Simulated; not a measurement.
Starting geometry of a relaxation: AlF2Cl, start shape: T-shaped, trans Cl/F.

```xyz
4

Al    -0.4669     0.0000    -0.1180
Cl    -0.4669     0.0000     2.2218
F     -0.4669     0.0000    -1.9857
F      1.4008     0.0000    -0.1180
```
Charge 0, spin multiplicity 1.

The numbers are results of B3LYP (VWN5)/def2-TZVP, restricted, not measurements.

After 8 energy evaluations the energy has fallen by 285.2 kJ/mol and the intended bonds are there, in a shape that is trigonal planar. The end point (C2v): minimum.

Final geometry:
```xyz
4

Al     0.0443     0.0000    -0.0905
Cl    -0.8655     0.0000     1.7686
F     -0.8545     0.0000    -1.4582
F      1.6758     0.0000    -0.2198
```

Bonds are judged by distance (1.2 times the sum of covalent radii, 1.32 for bridging hydrogen, 1.5 where pieces are held stiffly; atoms across a flat four-ring of two O, N, S or halogen bridges, and doubly bridged s-block atoms, are not joined).
